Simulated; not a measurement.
`FC[SiH](F)[AlH2]` + H–F → `F[SiH](F)[AlH2]` + `CF` at 600 K and 1 bar (ligand exchange at the Si–C bond).

Program: an electronic-structure code. Geometries: PBE0-D4/def2-TZVP. ΔE: electronic, gas phase. CCSD(T)/CBS adds triple-zeta CCSD(T) − MP2 to the extrapolated MP2 energy (def2 sets, frozen cores). This one scheme is used for every species. Each species was taken in one conformer, which may not be the lowest.

| species | CCSD(T)/CBS energy (Eh) | H − E (kJ/mol) | S (J/(mol·K)) |
| --- | --- | --- | --- |
| `FC[SiH](F)[AlH2]` | -771.76241 | 211.4 | 476.2 |
| H–F | -100.39570 | 42.3 | 194.0 |
| `F[SiH](F)[AlH2]` | -732.58614 | 126.4 | 419.2 |
| `CF` | -139.63461 | 127.6 | 254.6 |

H − E and S are ideal-gas, rigid-rotor, harmonic terms from PBE0-D4/def2-TZVP, for one conformer and one mirror image of each species. 1 Eh = 2625.50 kJ/mol, R = 8.31446 J/(mol·K).

Question: By hand: ΔE, ΔH, ΔS and ΔG.

Answer: ΔE = (-732.58614) + (-139.63461) − (-771.76241) − (-100.39570) = -0.06264 Eh = -164.5 kJ/mol. Δ(H − E) = 126.4 + 127.6 − 211.4 − 42.3 = 0.3, so ΔH = -164.2 kJ/mol. ΔS = 419.2 + 254.6 − 476.2 − 194.0 = 3.6 J/(mol·K). ΔG = -164.2 − 600 × (3.6)/1000 = -166.4 kJ/mol.

Question: By hand: the equilibrium constant, and the temperature at which ΔG would vanish if ΔH and ΔS stayed fixed.

Answer: log₁₀ K = −ΔG/(RT ln 10) = 14.5. ΔH and −TΔS have one sign here, so there is no such temperature.

The number of gas molecules stays the same, so ΔS is small and ΔH decides. A doubt of 5 kJ/mol in ΔE shifts log₁₀ K by 0.4 here. Other conformers and mirror images would add mixing entropy, several J/(mol·K) or more a flexible species. Modes under 60 cm⁻¹, often nearly free rotors, make the harmonic entropy too high. These are equilibria of isolated gas molecules and say nothing of rates. Largest T1 diagnostic: 0.012 (customary marks: 0.02 for closed shells, 0.045 for open ones).

ΔS is within the doubt of such terms, so its sign, and with it that verdict, could turn.

Wall-clock times of runs on species here (2 to 10 atoms): PBE0-D4/def2-TZVP relaxation (4 runs), 0.76 s to 4.6 min each; PBE0-D4/def2-TZVP vibrational analysis (4 runs), 1.2 s to 3.3 min each. They ran on 2 to 4 threads of Arm Neoverse V2 or Intel Xeon at 2.5 GHz (where recorded). Some hosts were shared, and the program was a development build.
